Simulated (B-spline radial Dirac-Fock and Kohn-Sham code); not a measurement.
**Scattering functions of Pa⁶⁴⁺**

System: protactinium as Pa⁶⁴⁺, configuration [Ar] 3d9.

Input file task.json (cfg lists n, l and occupation; rrms is the nuclear radius in fm):

```json
{"items": [{
  "Z": 91,
  "q": 64,
  "cfg": [[1, 0, 2], [2, 0, 2], [2, 1, 6], [3, 0, 2], [3, 1, 6], [3, 2, 9]],
  "A": 231,
  "rrms": 5.6995,
  "do": ["scatter"],
  "s": [0.0, 0.09, 0.11, 0.13, 0.16, 0.2, 0.24, 0.29, 0.35, 0.42, 0.51, 0.62, 0.75, 0.91, 1.1, 1.33, 1.61, 1.95, 2.36, 2.86, 3.47, 4.2, 5.08],
  "pz": [0, 0.1, 0.2, 0.3, 0.4, 0.5, 0.6, 0.8, 1.0, 1.2, 1.4, 1.6, 1.8, 2.0, 2.5, 3.0, 4.0, 5.0, 7.0, 10.0, 15.0, 20.0, 30.0, 40.0, 60.0, 100.0],
  "hv_scatter": [10000, 17479.3, 30000, 50000, 100000, 200000, 500000, 1000000]
}]}
```

Command: `python xray_run.py task.json out`

Calculated with a radial atomic solver, using configuration-average Dirac-Fock orbitals. f₀ is the Fourier transform of the spherical electron density, S the Waller-Hartree incoherent function, and s = sin θ/λ. The electron scattering factor follows from the Mott-Bethe formula f_e = 0.023934 Å⁻¹·(Z − f₀)/s².

| s (Å⁻¹) | f₀ | S | f_e (Å) |
| --- | --- | --- | --- |
| 0 | 27.000 | 0.000 | – |
| 0.09 | 26.975 | 0.021 | 189.182 |
| 0.11 | 26.963 | 0.032 | 126.667 |
| 0.13 | 26.948 | 0.045 | 90.712 |
| 0.16 | 26.921 | 0.068 | 59.909 |
| 0.2 | 26.876 | 0.106 | 38.368 |
| 0.24 | 26.822 | 0.152 | 26.667 |
| 0.29 | 26.741 | 0.221 | 18.287 |
| 0.35 | 26.624 | 0.321 | 12.578 |
| 0.42 | 26.461 | 0.459 | 8.757 |
| 0.51 | 26.210 | 0.671 | 5.962 |
| 0.62 | 25.844 | 0.980 | 4.057 |
| 0.75 | 25.332 | 1.409 | 2.794 |
| 0.91 | 24.593 | 2.021 | 1.919 |
| 1.1 | 23.582 | 2.849 | 1.334 |
| 1.33 | 22.205 | 3.957 | 0.931 |
| 1.61 | 20.378 | 5.398 | 0.652 |
| 1.95 | 18.070 | 7.180 | 0.459 |
| 2.36 | 15.362 | 9.240 | 0.325 |
| 2.86 | 12.435 | 11.493 | 0.230 |
| 3.47 | 9.656 | 13.802 | 0.162 |
| 4.2 | 7.458 | 16.014 | 0.113 |
| 5.08 | 5.974 | 18.088 | 0.079 |

f₀ starts at the number of electrons, 27, and has fallen to half at s ≈ 2.68 Å⁻¹. The sum of ⟨r²⟩ over the electrons is 0.4203 bohr². For an ion f_e diverges as s goes to zero, because of the net charge.
